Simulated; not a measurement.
Effect of the nuclear size on the actinium ion Ac3+, [Rn]. All-electron calculation, Dirac Kohn-Sham, PBE, spin-unpolarised, spherical densities, finite nucleus; Fermi nuclear charge, rms radius 5.6697 fm. Program: a radial shooting solver on a logarithmic mesh with Libxc functionals. The rms radius is varied about that value; shifts are against it.

| rms radius (fm) | total energy shift (eV) | density at nucleus (e/bohr^3) | 1s1/2 shift (meV) | 2s1/2 shift (meV) | 5p1/2 shift (meV) | 6s1/2 shift (meV) | 6p1/2 shift (meV) | 6p3/2 shift (meV) | 7s1/2 (empty) shift (meV) |
|---|---|---|---|---|---|---|---|---|---|
| 4.6378 | -89.6 | 5.384e+06 | -35000 | -5720 | -1.17 | -15.8 | 0.333 | 1.53 | -3.38 |
| 5.1991 | -42.0 | 5.071e+06 | -16400 | -2680 | -0.555 | -7.38 | 0.155 | 0.718 | -1.58 |
| 5.6697 | 0 | 4.846e+06 | 0.000 | 0.000 | 0.000 | 0.000 | 0.000 | 0.000 | 0.000 |
| 5.8681 | 18.2 | 4.759e+06 | 7110 | 1160 | 0.244 | 3.20 | -0.067 | -0.312 | 0.686 |
| 6.7696 | 105 | 4.415e+06 | 40900 | 6660 | 1.42 | 18.4 | -0.381 | -1.79 | 3.94 |

Slopes of the eigenvalues against <r^2> in GHz/fm^2, as finite differences over the two radii next to the reference (eigenvalue slopes, not the field-shift constants of lines): 1s1/2 768000, 2s1/2 125000, 5p1/2 26.1, 6s1/2 345, 6p1/2 -7.25, 6p3/2 -33.6, 7s1/2 (empty) 74.0.

Run times: 5 timed runs behind this took 0.14 to 0.15 s of wall time each (median 0.14 s), on one thread (processor not recorded).
